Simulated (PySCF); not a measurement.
Ga(F)(Me)2(OH2) (C2H8FGaO), SMILES O.[Ga]([F])([CH3])[CH3] (of its parts, which are bonded in the computed structure), neutral, multiplicity 1. Atoms are numbered in the order given.

```xyz
13

Ga     0.1074     0.2220     0.0727
F      0.9849    -0.7990    -1.1651
C      0.7358    -0.1661     1.8921
H      1.1245    -1.1936     1.9631
H     -0.0654    -0.0371     2.6367
H      1.5541     0.5167     2.1691
C     -0.7370     1.7888    -0.7361
H     -1.4400     2.2795    -0.0466
H     -1.2828     1.4934    -1.6443
H      0.0284     2.5260    -1.0242
O     -1.2794    -1.4057    -0.2843
H     -1.2833    -2.0559     0.4293
H     -0.5869    -1.7101    -0.9121
```
Charge 0, spin multiplicity 1.

The structure is a stationary point at PBE0-D3(BJ)/def2-SVP.

All values below come from PBE/pcSseg-1 (PySCF).

GIAO shieldings, no solvent; atoms listed in one row are averaged. δ = σ(ref) − σ: ¹⁹F against CFCl3 (σ = 133.6 ppm); ¹³C against TMS (σ = 182.0 ppm); ¹H against TMS (σ = 31.49 ppm); ¹⁷O against H2O (σ = 334.3 ppm), references at their B3LYP-D3(BJ)/def2-TZVP geometries, non-relativistic.

| nucleus | atoms | count | δ (ppm) |
|---|---|---|---|
| ¹⁹F | F2 | 1 | -177.9 |
| ¹³C | C3, C7 | 2 | -4.8 |
| ¹H | H13 | 1 | 4.51 |
| ¹H | H12 | 1 | 2.34 |
| ¹H | H8, H9, H10 | 3 | 0.23 |
| ¹H | H4, H5, H6 | 3 | 0.11 |
| ¹⁷O | O11 | 1 | 65.8 |
